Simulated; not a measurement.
`[CH3][Sn]([F])([F])[Br]` at its PBE0-D4/def2-TZVP geometry, where that method's forces vanish. Total charge 0; spin multiplicity 1. Sn takes the def2 core potential.

```xyz
8

C     1.0246   -0.0929   -0.6881
Sn   -0.7065    0.1037    0.4991
F    -0.2500    0.3179    2.3357
F    -1.6273    1.7214    0.0959
Br   -2.3682   -1.6827    0.4014
H     0.7263   -0.1780   -1.7315
H     1.6366    0.7953   -0.5381
H     1.5645   -0.9846   -0.3744
```

(1) What forces (eV/Å) does ωB97M-V/def2-TZVPP give on these atoms? (An estimate is asked.)

Results:

(1) Computed: 
```
C1  -0.048  0.003  0.031
Sn2  0.017 -0.092 -0.068
F3  -0.003 -0.003  0.017
F4  -0.015  0.009 -0.003
Br5  0.073  0.082  0.007
H6   0.044  0.007  0.083
H7  -0.037 -0.085 -0.027
H8  -0.032  0.080 -0.040
```

Wall times of runs on this molecule (8 atoms): PBE0-D4/def2-TZVPP single point, 3.4 s; PBE0-D4/def2-TZVP vibrational analysis, 2.6 min. They ran on 4 threads of Arm Neoverse V2. The hosts were shared, and the program was a development build.
